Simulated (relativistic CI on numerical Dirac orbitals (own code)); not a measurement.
A reference radial Dirac CI calculation of Rf II gave the lowest total energy -38590.18625 Ha in 65 SCF steps, from this input:

```
atom Rf  Z=104  charge=1  electrons=103
nucleus A=267  rms_radius_fm=5.9532
hamiltonian dirac-coulomb  breit=on  qed=on  c_scale=1
orbitals kli  potential=per-configuration
slater_scale 1
correlation none
mixing on
grid step=0.0125 r_max=161.8
scf mixing=0.4 start=green max_iterations=150 tolerance=2e-08 node_fill=0.05
configurations
  [Rn] 5f14 6d 7s2
  [Rn] 5f14 6d2 7s
  [Rn] 5f14 6d3
  [Rn] 5f14 6d 7s 7p
  [Rn] 5f14 7s2 7p
end
```

One setting was then changed, and the output read:

```
SCF 1: [Rn] 5f14 6d 7s2
 iter      energy (Ha)   residual   last orbital (Ha)
    1    -38646.407033   2.74e+00     -0.93972
    2    -38688.181132   1.16e+00     -0.58162
    3    -38691.541898   5.23e-01     -0.57905
    4    -38692.394519   1.50e-01     -0.60093
    5    -38692.434762   2.38e-02     -0.60203
    6    -38692.443124   4.59e-03     -0.60444
    7    -38692.443659   1.25e-03     -0.60529
    8    -38692.444171   1.18e-03     -0.60582
    9    -38692.443954   6.90e-05     -0.60582
   10    -38692.443946   2.09e-05     -0.60584
   11    -38692.443939   2.48e-06     -0.60583
   12    -38692.443939   4.40e-08     -0.60584
   13    -38692.443939   1.03e-08     -0.60584
SCF 2: [Rn] 5f14 6d2 7s
 iter      energy (Ha)   residual   last orbital (Ha)
    1    -38645.375650   2.75e+00     -0.93972
    2    -38688.116179   1.15e+00     -0.56969
    3    -38691.448286   5.23e-01     -0.55406
    4    -38692.334456   1.04e-01     -0.57255
    5    -38692.343554   2.58e-02     -0.56729
    6    -38692.351218   3.83e-03     -0.56964
    7    -38692.352002   1.05e-03     -0.57058
    8    -38692.352515   1.29e-03     -0.57084
    9    -38692.352300   3.33e-05     -0.57074
   10    -38692.352303   3.55e-05     -0.57075
   11    -38692.352294   5.31e-06     -0.57075
   12    -38692.352295   1.25e-07     -0.57075
   13    -38692.352295   6.90e-09     -0.57075
SCF 3: [Rn] 5f14 6d3
 iter      energy (Ha)   residual   last orbital (Ha)
    1    -38644.265175   2.76e+00     -1.22948
    2    -38687.998383   1.15e+00     -0.47656
    3    -38691.329757   5.21e-01     -0.40307
    4    -38692.209249   1.16e-01     -0.40406
    5    -38692.223001   2.72e-02     -0.39313
    6    -38692.224800   2.10e-02     -0.39499
    7    -38692.230263   2.63e-03     -0.39823
    8    -38692.230203   2.12e-03     -0.39825
    9    -38692.229834   2.44e-04     -0.39778
   10    -38692.229860   5.66e-05     -0.39783
   11    -38692.229868   5.00e-07     -0.39785
   12    -38692.229868   2.34e-07     -0.39785
   13    -38692.229868   3.10e-09     -0.39785
SCF 4: [Rn] 5f14 6d 7s 7p
 iter      energy (Ha)   residual   last orbital (Ha)
    1    -38646.565727   2.74e+00     -0.47184
    2    -38687.996165   1.16e+00     -0.33406
    3    -38691.405706   5.10e-01     -0.31992
    4    -38692.247815   1.18e-01     -0.32473
    5    -38692.261468   2.70e-02     -0.32203
    6    -38692.261184   1.93e-02     -0.32194
    7    -38692.267603   7.77e-03     -0.32292
    8    -38692.266639   2.38e-03     -0.32267
    9    -38692.266261   3.87e-04     -0.32257
   10    -38692.266180   1.76e-05     -0.32255
   11    -38692.266183   1.48e-06     -0.32255
   12    -38692.266183   6.20e-07     -0.32255
   13    -38692.266183   4.31e-09     -0.32255
SCF 5: [Rn] 5f14 7s2 7p
 iter      energy (Ha)   residual   last orbital (Ha)
    1    -38647.527188   2.73e+00     -0.47184
    2    -38688.036512   1.16e+00     -0.34400
    3    -38691.500195   5.03e-01     -0.33391
    4    -38692.322374   1.16e-01     -0.34341
    5    -38692.336095   2.65e-02     -0.34120
    6    -38692.334262   2.00e-02     -0.34174
    7    -38692.340363   3.79e-03     -0.34277
    8    -38692.339975   1.59e-03     -0.34267
    9    -38692.339699   2.24e-04     -0.34261
   10    -38692.339650   6.91e-06     -0.34261
   11    -38692.339651   1.94e-06     -0.34261
   12    -38692.339651   6.91e-08     -0.34261
   13    -38692.339651   1.00e-08     -0.34261
orbital energies (Ha): 5f5/2 -1.1540  5f7/2 -1.0461  6s -3.2706  6p1/2 -2.2680  6p3/2 -1.5095  6d3/2 -0.5108  6d5/2 -0.4717  7s -0.6058
configuration averages (Ha): Dirac-Coulomb, Breit, QED
  6d 7s2                      -38692.443939    0.000000   42.802373
  6d2 7s                      -38692.352295    0.000000   42.801154
  6d3                         -38692.229868    0.000000   42.799974
  6d 7s 7p                    -38692.266183    0.000000   42.801496
  7s2 7p                      -38692.339651    0.000000   42.802837
levels: no., configuration, term, J, E (cm-1), weight
   1 6d 7s2                 2D   3/2              0.0  0.88
   2 6d 7s2                 2D   5/2           5204.3  0.83
   3 6d2 7s                 4F   3/2          12736.9  0.97
   4 6d2 7s                 4F   5/2          14424.7  0.96
   5 7s2 7p                 2P*  1/2          14716.0  0.84
   6 6d2 7s                 4F   7/2          16921.7  0.99
   7 6d2 7s                 4F   9/2          19974.2  0.97
   8 6d 7s 7p               4F*  3/2          22050.5  0.85
   9 6d2 7s                 4P   1/2          22928.7  0.97
  10 6d2 7s                 4P   3/2          24092.3  0.97
  11 6d2 7s                 4P   5/2          24651.4  0.78
  12 6d 7s 7p               4F*  5/2          26372.9  0.79
  13 6d2 7s                 2D   3/2          28681.5  0.48
  14 6d2 7s                 2F   5/2          28793.4  0.71
lowest total energy -38649.678130 Ha
end: converged
```

Q: Which setting was changed?
A. node fill of the KLI weights
B. Slater scale
C. start potential
D. Breit term

A: D. The Breit term off.
